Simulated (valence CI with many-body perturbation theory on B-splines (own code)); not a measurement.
# Questions on Lr⁸⁸⁺

Level of theory: valence CI with perturbative core correlation (CI+MBPT): five valence electrons over a frozen Dirac-Fock core [Ne], a basis of 9 s, 9 p, 8 d, 6 f, 3 g, 1 h functions for each j, with the one-electron correlation potential Σ1, the two-electron term Σ2, the three-electron term Σ3, Breit, model QED; selected CI, second order for the rest, scaled by the run's own slope (own B-spline code, finite nucleus).

No measured spectrum was set against this ion. As an estimate, large intervals hold to a few tenths of a per cent, small ones and those within an open d or f shell to about a per cent. Among the levels kept, up to 1300 cm⁻¹ of a level comes from second order outside the variational space, and about a tenth of that is noise between levels of different J, which matters for small intervals.

Levels are named by their leading jj configuration (3d3/2^4 stands for four electrons in 3d with j = 3/2), which in mixed levels can hold well under half, so a name can repeat and another be missing.

Rates and lifetimes use the calculated energies. Strong lines usually hold to 10 to 20 %, long lifetimes can be off by a factor of two.

**Question.** What is the ground level?

**Answer.** (3s^2 3p1/2^2 3p3/2) J=3/2, composition 49 % 3s2 3p3 2P° + 28 % 3s2 3p3 2D° + 23 % 3s2 3p3 4S°, g = 1.311.

**Question.** Among levels below 201.61 Ry, which E1 lines absorb most strongly from the ground level?

**Answer.** to (3s^2 3p1/2 3p3/2 3d3/2) J=3/2 at 0.5402 nm, f = 0.688; to (3s^2 3p1/2 3p3/2 3d3/2) J=5/2 at 0.5476 nm, f = 0.466; to (3s^2 3p1/2 3p3/2 3d3/2) J=1/2 at 0.5420 nm, f = 0.229.

**Question.** What are the static dipole polarisabilities of the lowest levels?

**Answer.** (3s^2 3p1/2^2 3p3/2) J=3/2 0.000435 (tensor 2.5e-05) bohr³, of which the core gives 9.32e-06.

**Question.** Name the longest-lived excited levels whose lifetime is computed, and their main decay.

**Answer.** (3s^2 3p1/2 3p3/2 3d5/2) J=9/2 at 190.02 Ry lives 320 ps, mostly by E2 to (3s^2 3p1/2^2 3d5/2) J=5/2; (3s^2 3p1/2 3p3/2 3d3/2) J=7/2 at 162.57 Ry lives 105 ps, mostly by E1 to (3s^2 3p1/2 3p3/2^2) J=5/2.

**Question.** How well does LS coupling describe the low levels?

**Answer.** Among the lowest 20 levels the leading LS term, summed over configurations, holds 48 % on average. For single configurations the figures are 45 % in LS and 89 % in jj coupling. Terms mix most in the J = 7/2 level at 185.23 Ry, where the leading one holds 28 %.

**Question.** Where does the other parity begin?

**Answer.** At (3s^2 3p1/2^2 3d3/2) J=3/2, 26.01 Ry.

**Question.** What is the ionisation energy?

**Answer.** 13276 eV; NIST lists 13300 ± 300 eV (theoretical).

Run time: the run behind this took 30 s of wall time on one thread of Arm Neoverse V2. The host was shared, so the time is rough.
